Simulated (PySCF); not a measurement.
Computed structure and properties of Ra(OCH3)2

System: Ra(OCH3)2 (singlet); start: displaced along the imaginary mode (D3). Method: PySCF 2.14.0, RKS PBE, Ra CRENBL with ECP78, O def2-SVP, C def2-SVP, H def2-SVP; non-relativistic Hamiltonian with scalar-relativistic core potentials where named; density fitting; no spin-orbit coupling.

Input of the relaxation:

```python
mol = gto.M(atom='''
Ra    -0.00000     0.00000    -0.00000
O      0.00000    -0.00000     2.43383
C      0.00000    -0.00000     3.81376
H     -1.03123    -0.24999     4.26624
H      0.73212    -0.76808     4.26624
H      0.29912     1.01807     4.26624
O     -0.00000     0.00000    -2.43383
C     -0.00000     0.00000    -3.81376
H     -1.03123     0.25001    -4.26624
H      0.73213     0.76806    -4.26624
H      0.29910    -1.01807    -4.26624''',
    basis={'Ra': 'CRENBL', 'O': 'def2-SVP', 'C': 'def2-SVP', 'H': 'def2-SVP'},
    ecp={'Ra': 'CRENBL'},
    charge=0, spin=0)
mf = dft.RKS(mol, xc='PBE')
mf.grids.atom_grid = (50, 194)
mf = mf.density_fit()  # fitting sets: Ra AutoAux, O def2-universal-JKFIT, C def2-universal-JKFIT, H def2-universal-JKFIT
mf.conv_tol = 1e-08; mf.max_cycle = 55
mf.kernel(dm0)  # dm0: converged density of the start geometry
# quasi-Newton relaxation in Cartesian coordinates to a largest gradient under 0.00045 Eh/bohr, steps kept in the point group
```

Run from Python with OMP_NUM_THREADS=2; the lines above give its settings. Where DIIS fails, smearing, a level shift and second-order steps follow.
It took 14 s on 2 threads of Arm Neoverse V2, with other jobs on the host, from the converged density of the start.

Course of the relaxation:

```json
{"step": "0", "energy above end (eV)": "0.0656", "largest force component within the symmetry (eV/Å)": "0.693"}
{"step": "1", "energy above end (eV)": "0.0013", "largest force component within the symmetry (eV/Å)": "0.202"}
{"step": "2", "energy above end (eV)": "0.0000", "largest force component within the symmetry (eV/Å)": "0.040"}
{"step": "3", "energy above end (eV)": "0.0000", "largest force component within the symmetry (eV/Å)": "0.003"}
```

Relaxed geometry (D3):

```xyz
11

Ra    0.0000    0.0000    0.0000
O     0.0000    0.0000    2.4342
C     0.0000    0.0000    3.8142
H    -1.0027   -0.2410    4.2667
H     0.7100   -0.7479    4.2667
H     0.2926    0.9888    4.2667
O     0.0000    0.0000   -2.4342
C     0.0000    0.0000   -3.8142
H    -1.0027    0.2410   -4.2667
H     0.7100    0.7478   -4.2667
H     0.2926   -0.9888   -4.2667
```

```tsv
contact	Å
Ra1–O2 (OCH3)	2.434
Ra1–O7 (OCH3)	2.434
```

On the finer grid (75, 302):

```
HOMO                                                          : -4.02 eV
LUMO                                                          : -2.18 eV
Dipole about the centre of mass                               : 0.00 D
Set of Mulliken populations of Ra1 outside the core potential : s 2.07, p 6.19, d 0.67
D3(BJ) dispersion energy (not in the energies)                : -0.149 eV
```

| atom | Mulliken (e) | Löwdin (e) | spin (e) |
| --- | --- | --- | --- |
| Ra1 | 1.07 | 0.93 | 0.00 |
| O2 | -0.61 | -0.46 | 0.00 |
| C3 | 0.14 | 0.02 | 0.00 |
| H4 | -0.02 | -0.01 | 0.00 |
| H5 | -0.02 | -0.01 | 0.00 |
| H6 | -0.02 | -0.01 | 0.00 |
| O7 | -0.61 | -0.46 | 0.00 |
| C8 | 0.14 | 0.02 | 0.00 |
| H9 | -0.02 | -0.01 | 0.00 |
| H10 | -0.02 | -0.01 | 0.00 |
| H11 | -0.02 | -0.01 | 0.00 |

On the grid (50, 194), as all that follows. Harmonic modes: 3 unstable but soft, so probably a saddle point, though modes this soft are near the noise (counted below −25 cm⁻¹); lowest -53 cm⁻¹ (negative: unstable), highest 2825 cm⁻¹, zero-point energy 2.071 eV.

Taking off one OCH3 (charge -1, singlet; the rest: singlet) in vacuum, both parts rigid, costs 7.57 eV; the small basis without counterpoise inflates it. Most of it is the attraction of opposite charges; other ways to part are cheaper, and one spin state was tried for the rest.

Rigid scan of OCH3 along the line from its metal:

distance to O2 (Å), energy (eV) and a bar:
```
     2.13      0.660 ########
     2.23      0.254 ###
     2.33      0.055 #
     2.43      0.000 
     2.53      0.045 #
     2.63      0.158 ##
     2.83      0.494 ######
     3.13      1.081 ##############
     3.53      1.770 #######################
     4.03      2.337 ##############################
```

One start shape was tried, so this needn't be the lowest isomer.
